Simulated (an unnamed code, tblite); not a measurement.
Forces on MoO2(OiPr)2 (C6H14MoO4) at its PBE-D4/def2-SVP geometry. The state is a singlet with charge 0.

In the def2 sets Mo takes a core potential; there is no spin–orbit coupling. The xTB rows come from tblite.

GFN1-xTB (tblite), largest force 2.10 eV/Å:

```xyz
25
positions Å, forces eV/Å
Mo   -0.279    0.343    0.015   -0.489    0.603    0.024
O    -1.626    0.597   -1.003    1.673   -0.554    1.147
O    -0.211    1.663    1.096    0.154   -1.693   -1.237
O     1.296    0.262   -0.991   -0.966    1.100    0.867
C     2.301    1.187   -1.441   -0.318   -1.287   -0.150
C     3.098    1.710   -0.250    0.309    0.344    0.435
C     1.654    2.293   -2.271   -0.210    0.538   -0.209
H     2.968    0.581   -2.096   -0.008    0.300    0.104
H     2.441    2.287    0.433    0.265   -0.284   -0.317
H     3.915    2.376   -0.593   -0.452   -0.356    0.149
H     3.549    0.873    0.318   -0.282    0.371   -0.332
H     1.055    1.866   -3.099    0.314    0.137    0.443
H     0.986    2.914   -1.637    0.282   -0.324   -0.256
H     2.427    2.957   -2.707   -0.376   -0.385    0.247
O    -0.482   -1.262    0.952   -0.913    1.210   -0.774
C    -1.575   -2.080    1.406    1.330    0.043    0.101
C    -2.295   -2.696    0.211   -0.416   -0.212   -0.430
C    -2.494   -1.263    2.312   -0.475    0.304    0.243
H    -1.094   -2.886    2.005   -0.296    0.074   -0.089
H    -2.751   -1.905   -0.419    0.236   -0.331    0.293
H    -3.100   -3.376    0.552    0.435    0.377   -0.147
H    -1.590   -3.279   -0.414   -0.293    0.335    0.359
H    -1.921   -0.803    3.141   -0.215   -0.258   -0.448
H    -2.988   -0.453    1.735    0.269   -0.353    0.230
H    -3.284   -1.906    2.747    0.444    0.302   -0.250
```

GFN2-xTB (tblite), largest force 1.93 eV/Å:

```
Mo -0.631 0.778 0.030
O 1.579 -0.330 1.060
O -0.043 -1.560 -1.136
O -0.572 0.895 0.534
C -0.356 -1.093 -0.017
C 0.284 0.338 0.414
C -0.199 0.501 -0.198
H -0.064 0.206 0.111
H 0.196 -0.339 -0.369
H -0.481 -0.399 0.163
H -0.270 0.390 -0.328
H 0.289 0.132 0.456
H 0.231 -0.394 -0.174
H -0.388 -0.429 0.252
O -0.780 0.767 -0.468
C 1.143 0.126 -0.021
C -0.405 -0.190 -0.408
C -0.442 0.287 0.229
H -0.193 0.110 -0.099
H 0.306 -0.278 0.345
H 0.483 0.398 -0.163
H -0.314 0.328 0.356
H -0.206 -0.234 -0.460
H 0.345 -0.314 0.146
H 0.489 0.305 -0.256
```

PBE0-D4/def2-TZVP (unnamed code), largest force 1.38 eV/Å:

```
Mo -0.581 0.717 0.028
O 1.098 -0.234 0.804
O -0.028 -1.083 -0.856
O -0.284 0.275 0.222
C 0.126 -0.146 -0.121
C 0.060 0.076 0.162
C -0.114 0.128 -0.062
H -0.348 0.288 0.331
H 0.303 -0.271 -0.332
H -0.404 -0.319 0.135
H -0.228 0.390 -0.289
H 0.290 0.189 0.412
H 0.318 -0.295 -0.290
H -0.342 -0.337 0.228
O -0.220 0.343 -0.197
C 0.122 -0.158 0.109
C -0.093 -0.036 -0.160
C -0.099 0.134 0.073
H -0.223 0.415 -0.304
H 0.216 -0.367 0.307
H 0.390 0.337 -0.134
H -0.324 0.288 0.316
H -0.260 -0.225 -0.413
H 0.235 -0.385 0.263
H 0.391 0.278 -0.230
```

Wall-clock times with 25 atoms in the input: PBE0-D4/def2-TZVP single point in the unnamed code, 27 s on 4 threads, on Arm Neoverse V2. The hosts were shared, so the times are rough. The unnamed code was a development build.
